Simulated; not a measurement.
Reaction: HBr (bromane, SMILES Br) → HBr+ (parent SMILES Br, doublet) + e-
Each species at its own B3LYP-D3(BJ)/def2-TZVP minimum.

Property: adiabatic ionisation energy (electronic), in eV. Radicals and triplets start from unrestricted determinants; spin-orbit coupling is neglected. Correlated methods leave the cores frozen (noble-gas shells, and filled d and f shells in the p block). No relativity. CBS(X,Y): correlation extrapolated as X^-3, Hartree-Fock from the larger set (Q,5: extrapolated as (X+1)exp(-9√X)). A bracket is a step between two methods taken in the basis named. Spin-orbit terms, left out, reach several kcal/mol for Br and I, and more for heavier atoms. The spin of HBr+ (parent SMILES Br, doublet) was assumed, and the state is the lowest solution found for it.

CCSD(T)/CBS(cc-pVQZ,cc-pV5Z) + [CCSDT(Q) - CCSD(T)]/cc-pV5Z + [CCSDTQ - CCSDT(Q)]/cc-pVTZ gives 11.83 eV.

### Question
What does PBE/def2-TZVPD give here, and how do the other levels compare?

### Answer
PBE gives 11.70 eV, 0.13 eV below it. Differences of the others: r2SCAN/def2-TZVPD -0.07; B3LYP/def2-TZVPD -0.04; PBE0/def2-TZVPD -0.11; wB97M-V/def2-TZVPD -0.14; CCSD(T)/CBS(cc-pVQZ,cc-pV5Z) 0.00 eV.
